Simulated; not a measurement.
# One elementary step

Start structure (C2H8BFO, closed shell), relaxed at PBE0-D4/def2-TZVP:

```xyz
13
angstrom
B -0.0414 0.1024 -0.2076
O 1.0053 0.6992 0.4591
C -0.7687 -1.0632 0.5358
C -0.4447 0.6039 -1.6382
H 1.5763 0.2284 1.9548
F 1.8730 -0.0712 2.7958
H 1.4136 1.4287 -0.0144
H -1.0254 -1.8821 -0.1414
H -1.7233 -0.6877 0.9255
H -0.2046 -1.4590 1.3821
H -0.1211 -0.1383 -2.3780
H -0.0084 1.5644 -1.9276
H -1.5305 0.6742 -1.7459
```

The step: C₂H₇BO ([CH3][B]([CH3])[OH]) + HF → C₂H₆BF ([CH3][B]([CH3])[F]) + H₂O; bonds formed: B1–F6, O2–H5; bonds broken: B1–O2, H5–F6. Computed with an electronic-structure code (basis: def2-TZVPP and def2-QZVPP); correlated methods freeze the cores. Extrapolation: Hartree–Fock as exp(−7.88 √X), correlation as X^−2.97. Energies below are by CCSD(T) at an estimated basis limit (MP2 extrapolated from triple and quadruple zeta, plus CCSD(T) − MP2 in triple zeta).

Task: What are the electronic barrier and the energy of the step, from the start structure to the end structure? (To be estimated.)

Result: The calculation gives: Barrier 97.4 kJ/mol; step energy 9.8 kJ/mol (uphill); reverse barrier, their difference, 87.6 kJ/mol. Barrier and step energy count from the start structure, the reverse barrier from the end structure.

The saddle point: One imaginary mode of 868i cm⁻¹.
```json
{"pair": "B1–F6", "start (Å)": "3.57", "saddle (Å)": "1.72", "end (Å)": "1.38"}
{"pair": "O2–H5", "start (Å)": "1.67", "saddle (Å)": "1.24", "end (Å)": "0.96"}
{"pair": "B1–O2", "start (Å)": "1.38", "saddle (Å)": "1.53", "end (Å)": "1.88"}
{"pair": "H5–F6", "start (Å)": "0.94", "saddle (Å)": "1.13", "end (Å)": "2.57"}
```

Zero-point energy (harmonic, PBE0-D4): ZPE is 275.3 kJ/mol at the start and 269.4 kJ/mol at the saddle, so the barrier goes from 97.4 to 91.5 kJ/mol.

No T1 diagnostic of these runs exceeds 0.012.

Steps of this kind, hydrogen fluoride cutting a network bond, underlie vapour etching and the fluorination step of atomic layer etching.

Labels in which every atom is bracketed show which atoms are joined, not bond orders.

For scale, one of the runs: CCSD(T)/def2-TZVPP, 267 basis functions, launched by `dft run in.yaml --threads 8 --pin off --events-out ev --progress --plain --max-ram 19148MiB`. Time: 2.1 min of wall clock on 8 CPU threads of an Arm Neoverse V1; the host was shared. Peak host memory: 7.4 GiB.
